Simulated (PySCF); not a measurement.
Order these species by their calculated properties.

Species are written as SMILES; each is one conformer at its optimised geometry, gas phase (atoms past krypton carry core potentials, spin–orbit coupling is left out); the electronic structure was computed with PySCF and density fitting.

Dipoles, sizes and rotational constants follow the conformer. The torsions of the flexible species, by atom-mapped SMILES:
- `[CH2:1]=[CH:2][c:3]1[cH:4][cH:5][cH:6][cH:7][c:8]1[C:9]#[N:10]`: C1–C2–C3–C4 11°
- `[CH3:1][O:2][c:3]1[cH:4][c:5]([CH3:6])[cH:7][cH:8][c:9]1[CH3:10]`: C1–O2–C3–C4 -1°
- `[N:1]#[C:2]/[CH:3]=[CH:4]/[c:5]1[cH:6][cH:7][cH:8][cH:9][cH:10]1`: C3–C4–C5–C6 1°

The conformers of `CN1CCCCc2ccccc21` aren't listed.

Question: Rank by dipole moment, highest first (CAM-B3LYP/def2-SVPD at PBE0-D3(BJ)/def2-SVP geometries).
A. `COc1cc(C)ccc1C` (C9H12O)
B. `CB=S` (CH3BS)
C. `C1=CC=C2N=CC=CC2=C1` (C9H7N)
D. `N#C/C=C/c1ccccc1` (C9H7N)
E. `[H][Bi]([H])[Br]` (BiBrH2)
F. `C=Cc1ccccc1C#N` (C9H7N)

Answer: D (5.48 D), F (4.59 D), E (3.43 D), B (2.87 D), C (2.12 D), A (1.35 D).

Q: By how much do the two ends of that ranking differ?

A: By 4.13 D, between `N#C/C=C/c1ccccc1` and `COc1cc(C)ccc1C`.

Question: Rank by HOMO energy, highest first (CAM-B3LYP/def2-SVPD at PBE0-D3(BJ)/def2-SVP geometries).
A. `Clc1cc[o+]cc1`
B. `COc1cc(C)ccc1C`
C. `CN1CCCCc2ccccc21`
D. `c1ccc2ncccc2c1`

Answer: C (-6.99 eV), B (-7.34 eV), D (-7.98 eV), A (-15.06 eV).

Question: Rank by electronic spatial extent ⟨r²⟩ about the centre of nuclear charge, highest first (CAM-B3LYP/def2-SVPD at PBE0-D3(BJ)/def2-SVP geometries).
A. `C1=CC=C2N=CC=CC2=C1` (C9H7N)
B. `C=CC1=CC=CC=C1C#N` (C9H7N)
C. `c1cc(C)cc(c1C)OC` (C9H12O)
D. `N#C/C=C/C1=CC=CC=C1` (C9H7N)
E. `c1[o+]ccc(c1)Cl` ([C5H4ClO]+)
F. `CB=S` (CH3BS)

Answer: D (1926 bohr²), C (1620 bohr²), B (1425 bohr²), A (1251 bohr²), E (843 bohr²), F (293 bohr²).

Q: Give the two extremes of that set in Å².

A: `CB=S` (methylthioborine): 82 Å²; `N#C/C=C/c1ccccc1`: 539 Å².

Question: Rank by smallest rotational constant, lowest first (PBE0-D3(BJ)/def2-SVP).
A. methylthioborine (`CB=S`)
B. cinnamonitrile (`N#C/C=C/c1ccccc1`)
C. SiH2MeBr (`[H][Si]([H])(C)Br`)
D. BiH2Br (`[H][Bi]([H])[Br]`)

Answer: B (0.542 GHz), D (1.272 GHz), C (2.230 GHz), A (4.545 GHz).

Question: Rank by HOMO–LUMO gap, highest first (CAM-B3LYP/def2-SVPD at PBE0-D3(BJ)/def2-SVP geometries).
A. `c1cccc(/C=C/C#N)c1` (C9H7N)
B. `[H][Bi]([H])[Br]` (BiBrH2)
C. `CB=S` (CH3BS)
D. `Clc1cc[o+]cc1` ([C5H4ClO]+)
E. `N#Cc1ccccc1C=C` (C9H7N)
F. `c1(ccc(c(c1)OC)C)C` (C9H12O)
G. `CN1CCCCc2ccccc21` (C11H15N)

Answer: C (9.85 eV), F (8.37 eV), D (8.09 eV), G (7.98 eV), B (7.57 eV), E (7.46 eV), A (7.04 eV).

Q: By how much do the two ends of that ranking differ?

A: By 2.81 eV, between `CB=S` (methylthioborine) and `N#C/C=C/c1ccccc1`.

Question: Rank by vertical ionisation energy, highest first (ΔSCF CAM-B3LYP/def2-SVPD at PBE0-D3(BJ)/def2-SVP geometries).
A. `CB=S` (CH3BS)
B. `c1ccc2ncccc2c1` (C9H7N)
C. `COc1cc(C)ccc1C` (C9H12O)
D. `N#C/C=C/c1ccccc1` (C9H7N)
E. `[Br][BiH2]` (BiBrH2)

Answer: A (10.42 eV), E (9.85 eV), D (8.88 eV), B (8.63 eV), C (7.91 eV).

Q: By how much do the two ends of that ranking differ?

A: By 2.51 eV, between `CB=S` (methylthioborine) and `COc1cc(C)ccc1C`.

Wall-clock times: PBE0-D3(BJ)/def2-SVP geometry optimisation (4 runs, 4 to 17 atoms), 2.7 s to 2.2 min each on one thread; TDDFT CAM-B3LYP/def2-SVPD (8 runs, 4 to 27 atoms), 6.1 s to 6.6 min each on 1 to 2 threads. They ran on AMD EPYC 7B13 or Arm Neoverse V1 (where recorded). The times give a sense of scale, and aren't a controlled comparison. Some hosts were shared, so the times are rough.
